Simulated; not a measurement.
At54+, configuration [Ar] 3d10 4s2 4p1.

Calculated with a radial shooting solver on a logarithmic mesh with Libxc functionals: scalar-relativistic Kohn-Sham, LDA (Slater exchange, VWN5 correlation), spin-polarised, spherical densities, finite nucleus; open shells are filled with parallel spins first (spin-orbit coupling, left out, can overturn this in heavy ions); Fermi nuclear charge, rms radius 5.5391 fm.

Energy parts (hartree):
total: -20568.6143
kinetic: 23769.9834
electron-nucleus: -47634.0253
Hartree: 3574.8578
exchange-correlation: -279.4302

Orbitals (lengths in bohr, moments of r in powers of bohr; <r^-3> diverges for s and p1/2; r(max) is where P^2 peaks; r(90%) holds 90 % of the orbital's charge):
orbital  occ.  eigenvalue (hartree)  <r^-3>  r(90%)    r(max)       <r^4>
1s up       1             -3633.004       -  0.0281  0.009310   2.959e-07
1s down     1             -3632.951       -  0.0281  0.009310   2.959e-07
2s up       1             -749.4955       -  0.1000   0.05432  0.00004167
2s down     1             -749.4631       -  0.1000   0.05432  0.00004167
2p up       3             -654.7855   34290  0.0958   0.04550  0.00003526
2p down     3             -654.7420   34290  0.0958   0.04550  0.00003526
3s up       1             -261.4243       -   0.239    0.1520    0.001379
3s down     1             -261.3731       -   0.239    0.1520    0.001377
3p up       3             -234.3032    8438   0.245    0.1523    0.001519
3p down     3             -234.2462    8440   0.245    0.1523    0.001517
3d up       5             -208.9526    1008   0.228    0.1235    0.001116
3d down     5             -208.9017    1008   0.228    0.1235    0.001114
4s up       1             -128.3866       -   0.455    0.3195     0.01880
4s down     1             -128.1387       -   0.455    0.3193     0.01879
4p up       1             -118.0974    2969   0.473    0.3307     0.02188
4p down     0             -117.8474    2972   0.473    0.3305     0.02189
4d up       0             -108.0503   351.7   0.474    0.3221     0.02159
4d down     0             -107.8124   352.3   0.474    0.3218     0.02159
5s up       0             -76.11789       -   0.743    0.5577      0.1382
5s down     0             -75.98796       -   0.744    0.5581      0.1388

The highest occupied level is 4p up at -3213.6 eV. Spin moment in Bohr magnetons: 1. The electron density at the nucleus is 3.799e+06 e/bohr^3 (large components only). Summed over all electrons, <r^2> = 0.8993 bohr^2, which gives a Langevin (diamagnetic) susceptibility term of -0.712 x 10^-6 cm^3/mol.

Run time: the calculation behind this took 0.2 s of wall time on one thread (processor not recorded).
